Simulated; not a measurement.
Results of a calculation; reference values are marked as such.
Task: The nobelium ion No+, [Rn] 5f14 7s1. Code: a radial shooting solver on a logarithmic mesh with Libxc functionals. Model: non-relativistic Kohn-Sham, exchange-only PBE, spin-polarised, spherical densities, point nucleus. Every spin shell is full or empty, so the densities are truly spherical. Functionals are evaluated on that one density, not self-consistently. Rank these orbital-free kinetic functionals by their error against the exact value of the orbitals, and give that value: Thomas-Fermi, von Weizsacker, TF + vW, TF + vW/9, TF + vW/5, LC94, revAPBEK, Perdew 92, Thakkar, Pearson, LKT, DePristo-Kress, Ernzerhof.

Result: Exact: 32787.8 hartree. From best to worst, with 100 (|E| - |E exact|)/|E exact| (equal figures are ties): LC94 +0.04, revAPBEK +0.18, DePristo-Kress -0.19, Ernzerhof -0.45, Perdew 92 -0.63, TF + vW/9 -0.63, Pearson -0.76, Thakkar -0.84, TF + vW/5 +2.27, Thomas-Fermi -4.26, LKT +14.53, TF + vW +28.35, von Weizsacker -67.39.

The run behind this needed 0.6 s of wall time on one thread (processor not recorded).
